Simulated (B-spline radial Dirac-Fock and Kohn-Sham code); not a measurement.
# Magnetic form factor of the 5f shell of Md¹⁶⁺

System: Md¹⁶⁺ in the configuration [Xe] 4f14 5d10 5f5 6s2.

These are calculated numbers from a radial B-spline solver; the model is configuration-average Dirac-Fock orbitals. ⟨j_K⟩ is the integral of the 5f radial density with the spherical Bessel function j_K(4πsr), s = sin θ/λ.

Hund's rules give S = 5/2, L = 5, J = 5/2 for 5f5, so g = 0.286, and the dipole approximation is F = ⟨j0⟩ + C₂⟨j2⟩ with C₂ = (2 − g)/g = 6.000.

| s (Å⁻¹) | ⟨j0⟩ | ⟨j2⟩ | ⟨j4⟩ | ⟨j6⟩ | F (dipole) |
| --- | --- | --- | --- | --- | --- |
| 0 | 1.0000 | 0.0000 | 0.0000 | 0.0000 | 1.0000 |
| 0.05 | 0.9859 | 0.0056 | 0.0000 | 0.0000 | 1.0196 |
| 0.1 | 0.9448 | 0.0218 | 0.0002 | 0.0000 | 1.0758 |
| 0.15 | 0.8796 | 0.0470 | 0.0009 | 0.0000 | 1.1614 |
| 0.2 | 0.7952 | 0.0783 | 0.0026 | 0.0001 | 1.2651 |
| 0.25 | 0.6973 | 0.1128 | 0.0059 | 0.0002 | 1.3741 |
| 0.3 | 0.5920 | 0.1472 | 0.0112 | 0.0005 | 1.4750 |
| 0.35 | 0.4855 | 0.1784 | 0.0188 | 0.0012 | 1.5559 |
| 0.4 | 0.3831 | 0.2041 | 0.0286 | 0.0023 | 1.6077 |
| 0.45 | 0.2890 | 0.2226 | 0.0403 | 0.0041 | 1.6247 |
| 0.5 | 0.2063 | 0.2331 | 0.0534 | 0.0068 | 1.6050 |
| 0.6 | 0.0807 | 0.2305 | 0.0807 | 0.0149 | 1.4640 |
| 0.7 | 0.0075 | 0.2027 | 0.1045 | 0.0264 | 1.2234 |
| 0.8 | -0.0235 | 0.1604 | 0.1201 | 0.0402 | 0.9391 |
| 0.9 | -0.0264 | 0.1147 | 0.1255 | 0.0541 | 0.6615 |
| 1 | -0.0145 | 0.0731 | 0.1214 | 0.0662 | 0.4243 |
| 1.1 | 0.0025 | 0.0401 | 0.1097 | 0.0749 | 0.2431 |
| 1.2 | 0.0185 | 0.0168 | 0.0935 | 0.0794 | 0.1191 |
| 1.4 | 0.0382 | -0.0047 | 0.0576 | 0.0766 | 0.0100 |
| 1.6 | 0.0407 | -0.0048 | 0.0279 | 0.0630 | 0.0119 |

Radial moments of the shell: ⟨r²⟩ = 0.7687, ⟨r⁴⟩ = 0.8946, ⟨r⁶⟩ = 1.454 in powers of bohr.
